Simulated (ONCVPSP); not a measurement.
Cutoff test, nobelium (No), ONCV

```json
{
  "Element": "No",
  "Generator": "ONCVPSP 4.0.1",
  "Type": "optimised norm-conserving Vanderbilt (ONCV)",
  "Functional": "PBE",
  "Relativity": "scalar-relativistic",
  "Frozen core": "[Xe] 4f14 5d10",
  "Valence charge": "24",
  "Reference configuration": "5f14 6s2 6p6 7s1 (charge +1)",
  "Partial waves": "6s+7s: rc 2.25 bohr, ncon 3, nbas 6, qcut 5.8 1/bohr, 2 projectors; 6p: rc 1.65 bohr, ncon 4, nbas 7, qcut 4.3 1/bohr, 1 projector; d scattering state at 0.02 Ha: rc 2.15 bohr, ncon 5, nbas 8, qcut 4.9 1/bohr, 1 projector; 5f: rc 1.25 bohr, ncon 4, nbas 9, qcut 15.7 1/bohr, 1 projector",
  "Local potential": "polynomial inside 0.90 bohr (lpopt 5, dvloc0 -1 Ha)",
  "Core correction": "polynomial model core, fcfact 0.75"
}
```

In the d channel the program set the typed energies aside and used 0.050 Ha.

**Question.** For each optimised wave give the share of its norm inside rc, the residual kinetic energy above qcut (Ha) and the cutoffs (Ha) for errors of 10, 1, 0.1 and 0.01 mHa per electron.

**Answer.**

| wave | norm inside rc | residual KE | 10 mHa | 1 mHa | 0.1 mHa | 0.01 mHa |
| --- | --- | --- | --- | --- | --- | --- |
| 6s | 0.987 | 1.1e-06 | 4.1 | 10.0 | 12.7 | 14.6 |
| 7s | 0.135 | 9.5e-07 | 3.4 | 9.8 | 12.8 | 14.9 |
| 6p | 0.620 | 1.5e-02 | 11.6 | 46.9 | 56.3 | 77.3 |
| d projector 1 | 0.120 | 6.6e-05 | 4.2 | 6.2 | 9.0 | 39.5 |
| 5f | 0.737 | 3.4e-08 | 70.3 | 84.2 | 95.6 | 105.0 |

The occupied waves need 84 Ha and 96 Ha for 1 and 0.1 mHa. Note: ghosts flagged at negative energy: s at -411.7 eV, p at -268.2 eV, d at -80.2 eV; GHOST(+) flagged for f at 470.0 eV. A true bound ghost makes a file unfit for plane-wave use.

Timing: the ONCVPSP run behind this took 5.6 s of wall time on one thread (processor not recorded).
